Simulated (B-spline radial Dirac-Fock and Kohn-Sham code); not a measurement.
**Auger decay of the 3s hole in Bk⁶⁺**

System: the Bk⁶⁺ ion, [Rn] 5f5.

The computed values come from a B-spline atomic structure program: one-electron (LDA, Dirac) transition rates at Dirac-Fock energies. Kinetic energies are configuration averages from the vacuum level; the two-hole energies are estimated from single-hole states.

```
transition  kinetic energy (eV)  width (meV)  share (%)
   M1-M2O3                32.70          407        2.1
   M1-M2O5                164.7          302        1.5
   M1-M3N3                165.4          691        3.5
   M1-M4N1                287.2          546        2.8
   M1-M5N1                513.2          737        3.8
   M1-M3N5                516.1          523        2.7
   M1-M3N6                904.0         4310       21.9
   M1-M3N7                920.6         5140       26.2
   M1-M5N5               1371.7          335        1.7
   M1-M5N7               1776.8          374        1.9
```

Coster-Kronig rates are the weakest part of this model and often come out 1.5 to 2.5 times too large. The listed channels hold 68 % of the non-radiative rate. Summed by principal shells, of 19.6 eV in all: MMN 75.1 %, MMO 13.6 %, MNN 6.7 %, MMP 2.2 %, MNO 2.0 %, MNP 0.2 %.
